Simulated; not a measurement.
## Energy profile

The step: CH₆OSSn ([CH3][O][SnH2][SH]) → CH₄OSn ([CH2][O][SnH2]) + H₂S; bonds formed: S2–H5; bonds broken: Sn1–S2, C4–H5; bonds weakened to dative contacts: Sn1–O3 (atoms numbered as in the saddle structure below).

```
10
angstrom
Sn 0.0387 -1.2608 1.1681
S 0.9243 1.8421 0.8728
O -0.1590 -0.8656 -0.8245
C -0.4238 0.3303 -1.2619
H 0.3211 1.1770 -0.4070
H 0.0762 -3.0049 1.0962
H -1.5295 -0.8771 1.8175
H 2.1510 1.3041 0.8010
H 0.0034 0.5900 -2.2341
H -1.4027 0.7650 -1.0283
```

Electronic energies by CCSD(T) at an estimated basis limit (MP2 extrapolated from triple and quadruple zeta, plus CCSD(T) − MP2 in triple zeta), on PBE0-D4/def2-TZVP structures; CH$_{6}$OSSn, singlet; no counterpoise correction. Computed with an electronic-structure code (basis: def2-TZVPP and def2-QZVPP); correlated methods freeze the cores. Filled d shells of the heavier atoms are correlated. Core potentials replace the inner electrons of the atoms past krypton. The def2 sets are not built for correlating such inner shells, so the correlated values are less sure here. Extrapolation: Hartree–Fock as exp(−7.88 √X), correlation as X^−2.97.

(1) Give the profile in kJ/mol, counted from the start structure. (An estimate is asked for; the value comes from the calculation.)

T1 diagnostic: at most 0.024. The restricted Hartree–Fock reference is unstable towards an unrestricted one at one or more of these structures. A large double-excitation amplitude points to some diradical character; no triplet was computed.

Answers

(1) By the calculation:
```json
{"point": "start structure", "kJ/mol": "0.0"}
{"point": "saddle", "kJ/mol": "328.5"}
{"point": "end structure", "kJ/mol": "198.3"}
{"point": "separated: CH$_{4}$OSn (linked as [CH2][O][SnH2]; Sn1, O3, C4, H6, H7, H9, H10; singlet) + H$_{2}$S (S2, H5, H8; singlet)", "kJ/mol": "214.3"}
```

For scale, one of the runs: CCSD(T)/def2-TZVPP, 238 basis functions, launched by `dft run in.yaml --threads 8 --pin off --events-out ev --progress --plain --max-ram 19148MiB`. The run took 30 s on 8 CPU threads of an AMD EPYC 9R45 (shared host), with 4.9 GiB of host memory at its peak.
